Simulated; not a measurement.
Species: SbF$_{3}$ (charge 0, singlet). SMILES: [F][Sb]([F])[F]
Geometry: optimised at B3LYP-D3(BJ)/def2-TZVP.

Quantity: vertical electron affinity (to the doublet state of charge -1; a negative value means that the extra electron is unbound and the number depends on the basis; each state is the SCF solution reached for its spin), in eV. Conventions: valence correlation only, UHF/UKS for unpaired electrons, spin-orbit terms neglected. The frozen core is the preceding noble-gas configuration, with the filled d and f shells of earlier blocks. Elements after Kr use the def2 effective core potentials (scalar-relativistic). Anions need diffuse functions: plain sets have none, and the def2-D sets add few, on some elements no p functions. 

| level | program | vertical electron affinity (eV) |
|---|---|---|
| HF/def2-TZVPPD | unnamed code | -0.52 |
| HF/def2-QZVPPD | unnamed code | -0.48 |
| SVWN5/def2-TZVPD | unnamed code | 0.06 |
| r2SCAN/def2-TZVPD | unnamed code | -0.05 |
| BHLYP/def2-TZVPD | unnamed code | -0.08 |
| CAM-B3LYP/def2-TZVPD | unnamed code | 0.00 |
| wB97X-V/def2-TZVPD | unnamed code | -0.17 |
| wB97X/def2-TZVPD | unnamed code | -0.22 |
| CCSD(T)/def2-SVPD | unnamed code | -0.34 |
